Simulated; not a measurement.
Z-matrix (Å, degrees):
```
Si
O 1 1.640
F 1 1.589 2 104.5
H 1 1.479 2 111.5 3 116.4
H 1 1.479 2 111.5 3 -116.4
C 2 1.369 1 126.9 3 180.0
C 6 1.342 2 118.1 1 -180.0
B 6 1.536 2 121.9 1 0.0
H 7 1.081 6 119.3 2 -180.0
H 7 1.085 6 122.0 2 0.0
H 8 1.192 6 119.3 2 180.0
H 8 1.199 6 120.8 2 -0.0
```

Total charge 0; spin multiplicity 1.

**Question.** List the r2SCAN/def2-TZVPP orbital energies in eV (the Gaussian-basis code of the program). (Estimate.)

**Answer.** The program gave: Occupied: -1792.49, -666.18, -516.58, -274.81, -273.67, -180.69, -142.76, -97.68, -97.64, -97.58, -31.35, -27.71, -20.24, -15.91, -14.93, -13.18, -12.34, -11.49, -11.47, -11.12, -10.73, -10.53, -9.91, -8.73, -8.54, -7.99, -6.71. Lowest empty: -3.15, 0.16, 0.36, 0.40, 1.51, 2.04, 2.60, 3.00.
